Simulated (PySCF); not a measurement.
Ga(F)2(Cl)(NH3) (ClF₂GaH₃N), SMILES N.[Ga]([F])([Cl])[F] (of its parts, which are bonded in the computed structure), neutral, multiplicity 1.

Coordinates come from a PBE0-D3(BJ)/def2-SVP optimisation. The structure was generated by enumeration; whether it is a known compound was not checked.

All values below come from B3LYP/def2-TZVP run with PySCF.

Symmetry labels are those of the subgroup Cs that the program uses (full group Cs).

Computed valence orbital energies around the gap with their symmetry:
| orbital | symmetry | energy (eV) |
|---|---|---|
| HOMO−7 | A" | -11.26 |
| HOMO−6 | A' | -10.91 |
| HOMO−5 | A" | -10.22 |
| HOMO−4 | A' | -10.16 |
| HOMO−3 | A" | -10.07 |
| HOMO−2 | A' | -9.67 |
| HOMO−1 | A' | -8.72 |
| HOMO | A" | -8.63 |
| LUMO | A' | -1.10 |
| LUMO+1 | A' | 0.04 |
| LUMO+2 | A' | 1.22 |
| LUMO+3 | A" | 1.31 |
